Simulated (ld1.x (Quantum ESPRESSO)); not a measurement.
## plutonium (Pu), RRKJ: configuration errors across variants

```
Element                 : Pu (Z = 94)
Generator               : ld1.x (Quantum ESPRESSO) 7.5
Type                    : norm-conserving RRKJ (Kleinman–Bylander form)
Functional              : LDA (PZ)
Relativity              : fully relativistic
Frozen core             : [Xe] 4f14 5d10
Valence charge          : 16
Reference configuration : 5f6 6s2 6p6 6d0 7s0.5 7p0 (charge +1.5)
Partial waves           : 6s (bound): rc 2.15 bohr; 6p (bound): rc 2.60 bohr; 5f (bound): rc 1.25 bohr; 6d (bound, empty): rc 2.25 bohr
Local potential         : the d channel
Core correction         : none
rho0                    : 0.01
```

Open shells are filled in proportion to 2j + 1 (rel_dist='average').

Occupied shells without a wave of their own: 7s. They enter only through the test configuration that unscreens the potential.

All-electron excitation energies from the reference (eV): (1) 5f6 6s2 6p6 6d0 7s2 7p0 -11.899; (2) 5f6 6s2 6p6 6d0 7s1 7p0 -5.305; (3) 5f6 6s2 6p6 6d0 7s0 7p0 6.691; (4) 5f7 6s2 6p6 6d0 7s0 7p0 -3.060; (5) 5f6 6s2 6p6 6d0.5 7s1.5 7p0 -10.625; (6) 5f5 6s2 6p6 6d1 7s1 7p0 -3.124; (7) 5f5 6s2 6p6 6d0 7s2 7p0 -4.737.

For the base: The 7s level has no wave, so the channel is fitted at the deeper level alone: the likely source of the large errors.

3 further variants failed, have other tests or too few solved ones, and are left out.

The file “base” misses its own reference levels by 0.5 eV. The file “wave 6d (bound): rc 2.25 bohr becomes 6d (bound): rc 2.14 bohr” misses its own reference levels by 0.7 eV. The file “wave 6d (bound): rc 2.25 bohr becomes 6d (bound): rc 2.64 bohr” misses its own reference levels by 0.9 eV. The file “wave 6d (bound): rc 2.25 bohr becomes 6d (bound): rc 2.96 bohr” misses its own reference levels by 1.2 eV.

Errors AE − PS in meV (a dash: test not solved or not reliable):

| change | (1) | (2) | (3) | (4) | (5) | (6) | (7) | bound ghosts |
| --- | --- | --- | --- | --- | --- | --- | --- | --- |
| base | +506 | +219 | -292 | -153 | +328 | +260 | +990 | not determined |
| wave 6d (bound): rc 2.25 bohr becomes 6d (bound): rc 2.14 bohr | +676 | +293 | -391 | -200 | +441 | +370 | +1317 | not determined |
| wave 6d (bound): rc 2.25 bohr becomes 6d (bound): rc 2.64 bohr | +878 | +381 | -509 | -257 | +578 | +502 | +1699 | not determined |
| wave 6d (bound): rc 2.25 bohr becomes 6d (bound): rc 2.96 bohr | +1250 | +542 | -729 | -362 | +830 | +748 | +2396 | none |

(1) Give the same row for: wave 6d (bound): rc 2.25 bohr becomes 6d (bound): rc 3.28 bohr.

Results:

(1) +1388, +603, -811, -400, +925, +842, +2650; bound ghosts: none.

Timing: 5 timed runs behind this took 3.6 to 5.4 s of wall time each (median 3.7 s), on one thread (processor not recorded).
